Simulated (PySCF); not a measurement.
Identify the unknown among the candidates.

All candidates are C4H13NOSi.

| technique | computed result |
| --- | --- |
| Valence photoelectron | vertical ionisation energy: 9.53 eV [ΔSCF CAM-B3LYP/def2-SVPD] |
| 1H NMR | chemical shifts (computed TMS as zero) by class: 4.66 (1 H), 4.08 (1 H), 3.62 (1 H), 1.17 (3 H), 1.06 (3 H), 0.59 (2 H), 0.40 (1 H), 0.31 (1 H) ppm [GIAO PBE0/pcSseg-1] |
| Rotational structure | rotational constants A, B, C: 2.192, 1.749, 1.168 GHz [PBE0-D3(BJ)/def2-SVP] |
| 13C NMR | chemical shifts (computed TMS as zero) by class: 57.5 (1 C), 21.4 (1 C), 9.8 (1 C), 8.4 (1 C) ppm [GIAO PBE0/pcSseg-1] |
| Polarisability | 86.6 au [CAM-B3LYP/def2-SVPD] |
| UV, first state | lowest singlet excitation: 6.63 eV (187 nm, f = 0.047) [TDDFT CAM-B3LYP/def2-SVPD] |

The electronic properties come from PySCF, for the isolated species, density fitting. Levels stand in brackets. The structure is a single PBE0-D3(BJ)/def2-SVP conformer in the gas phase; no vibrational or solvent corrections. Each NMR value is the plain mean over a class of atoms that symmetry, rotation or inversion makes alike.

Problem. Which candidate is it?
A. `CCO[SiH2]N(C)C`
B. `CCO[Si@H](N)CC`
C. `CO[Si@@H](C)N(C)C`
D. `CC(C)(C)[Si@@H](N)O`

Solution. B. It is `CCO[Si@H](N)CC`. Numbering: `[CH3:1][CH2:2][O:3][Si@H:4]([NH2:5])[CH2:6][CH3:7]`. Its formula, C4H13NOSi, gives 0 degrees of unsaturation, so no ring and no π bond. 4 carbons fall into 4 classes; from least to most shielded: sp3 carbon bound to oxygen [C2] (57.5 ppm), methyl carbon [C1] (21.4 ppm), sp3 carbon bound to silicon [C6] (9.8 ppm), methyl carbon [C7] (8.4 ppm). Hydrogen classes from least to most shielded: 1 H on an oxygen-bound silicon, Si4 (4.66 ppm), 1 H on an sp3 carbon bound to oxygen, C2 (4.08 ppm), 1 H on an sp3 carbon bound to oxygen, C2 (3.62 ppm), 3 H on a methyl carbon, C1 (1.17 ppm, a mean of values up to 0.6 ppm apart in this geometry), 3 H on a methyl carbon, C7 (1.06 ppm), 2 H on a silicon-bound nitrogen, N5 (0.59 ppm), 1 H on an sp3 carbon bound to silicon, C6 (0.40 ppm), 1 H on an sp3 carbon bound to silicon, C6 (0.31 ppm). The first electron is taken from the HOMO, whose largest Löwdin shares are 0.34 on the silicon-bound nitrogen, 0.23 on the silyl ether oxygen, 0.10 on the oxygen-bound silicon and 0.09 on the sp3 carbon bound to silicon. The optimised geometry has point group C1 and is an asymmetric top.

The others, at the same levels:
- `CC(C)(C)[Si@@H](N)O` fails: it has 2 carbon classes against 4; its computed 13C shifts are 25.9 (3 C), 17.5 (1 C) ppm, 1H shifts are 4.65 (1 H), 0.90 (1 H), 0.85 (9 H), 0.55 (2 H) ppm and rotational constant A is 2.695 GHz (against 2.192 GHz).
- `CCO[SiH2]N(C)C` fails: it has 3 carbon classes against 4; its computed 13C shifts are 60.6 (1 C), 39.7 (2 C), 20.7 (1 C) ppm, 1H shifts are 4.63 (2 H), 3.65 (2 H), 2.58 (6 H), 1.20 (3 H) ppm and lowest singlet excitation is 6.13 eV (202 nm, f = 0.008) (against 6.63 eV).
- `CO[Si@@H](C)N(C)C` fails: it has 3 carbon classes against 4; its computed 13C shifts are 50.1 (1 C), 38.8 (2 C), -4.5 (1 C) ppm, 1H shifts are 4.58 (1 H), 3.44 (3 H), 2.48 (6 H), 0.07 (3 H) ppm and lowest singlet excitation is 6.18 eV (201 nm, f = 0.012) (against 6.63 eV).

Each candidate is one conformer, not necessarily the lowest. The conformers computed, where there is a choice (atom-mapped SMILES and torsion angles):
- `[CH3:1][CH2:2][O:3][Si@H:4]([NH2:5])[CH2:6][CH3:7]`: C1–C2–O3–Si4 96°, C2–O3–Si4–N5 43°, O3–Si4–C6–C7 -53°, H–N5–Si4–O3 -108°, H–N5–Si4–O3 65°
- `[CH3:1][C:2]([CH3:3])([CH3:4])[Si@@H:5]([NH2:6])[OH:7]`: C1–C2–Si5–N6 -61°, H–N6–Si5–C2 -29°, H–N6–Si5–C2 -172°, H–O7–Si5–C2 -78°
- `[CH3:1][CH2:2][O:3][SiH2:4][N:5]([CH3:6])[CH3:7]`: C1–C2–O3–Si4 139°, C2–O3–Si4–N5 -144°, O3–Si4–N5–C6 69°
- `[CH3:1][O:2][Si@@H:3]([CH3:4])[N:5]([CH3:6])[CH3:7]`: C1–O2–Si3–C4 70°, O2–Si3–N5–C6 -90°

Wall time of the runs with 20 atoms in the input: PBE0/pcSseg-1 NMR shielding (4 runs), 23 to 39 s each; TDDFT CAM-B3LYP/def2-SVPD (3 runs), 1.7 to 5.7 min each; PBE0-D3(BJ)/def2-SVP geometry optimisation (2 runs), 2.7 to 4.3 min each. They ran on one thread of Arm Neoverse V1 or Arm Neoverse V2. The times give a sense of scale, and aren't a controlled comparison. The hosts were shared with other jobs.
